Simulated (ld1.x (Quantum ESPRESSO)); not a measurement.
**How hard is this vanadium PAW potential?**

```
Element                 : vanadium (V)
Generator               : ld1.x (Quantum ESPRESSO) 7.5
Type                    : PAW
Functional              : BP86
Relativity              : scalar-relativistic
Frozen core             : [Ne] 3s2
Valence charge          : 11
Reference configuration : 3p6 3d3 4s1.75 4p0 (charge +0.25)
Partial waves           : 4s (bound): rcut 2.30, rcutus 3.05 bohr; 4s channel at 0.35 Ry: rcut 2.30, rcutus 3.05 bohr; 3p (bound): rcut 1.60, rcutus 1.80 bohr; 4p (bound, empty): rcut 1.60, rcutus 1.80 bohr; 3d (bound): rcut 1.30, rcutus 1.75 bohr; 3d channel at 0.05 Ry: rcut 1.30, rcutus 1.75 bohr
Local potential         : all-electron potential smoothed inside 2.60 bohr (lloc = -1)
Core correction         : Bessel-smoothed model core inside 1.35 bohr
Augmentation charge     : BESSEL, radius 0.90 bohr
```

The pseudo-atom Hamiltonian at the reference potential is diagonalised in spherical Bessel functions j_l(qr) that vanish at 20 bohr, with q² up to the cutoff. All-electron valence levels (Ry): 4s -0.4659, 3p -3.3737, 4p -0.2062, 3d -0.5177.

Question: How do the lowest levels (Ry) of each channel move with the cutoff, and are there ghosts?

Answer:

| cutoff (Ry) | s #1 | s #2 | p #1 | p #2 | d #1 | f #1 | f #2 | Σ f·Δε (mRy) |
| --- | --- | --- | --- | --- | --- | --- | --- | --- |
| 8 | -0.4659 | -0.0510 | -3.0236 | -0.1460 | -0.0384 | 0.0629 | 0.1833 | 3538.4 |
| 15 | -0.4659 | -0.0510 | -3.3437 | -0.1667 | -0.2608 | 0.0629 | 0.1833 | 950.9 |
| 21 | -0.4659 | -0.0510 | -3.3691 | -0.1741 | -0.4663 | 0.0629 | 0.1833 | 182.1 |
| 35 | -0.4659 | -0.0510 | -3.3733 | -0.2028 | -0.5171 | 0.0629 | 0.1833 | 4.3 |
| 45 | -0.4659 | -0.0510 | -3.3737 | -0.2058 | -0.5173 | 0.0629 | 0.1833 | 1.7 |
| 60 | -0.4659 | -0.0510 | -3.3737 | -0.2060 | -0.5176 | 0.0629 | 0.1833 | 0.4 |
| 400 | -0.4659 | -0.0510 | -3.3737 | -0.2062 | -0.5177 | 0.0629 | 0.1833 | 0.0 |

Result: no extra level below or beside the all-electron valence levels (s, p, d, f tested); 10 mRy is reached at 35 Ry and 1 mRy at 50 Ry.

Test run stopped at test 2 of 7 (negative rho).

Timing: the calculation behind this took 1.3 s (wall time) on one thread (processor not recorded).
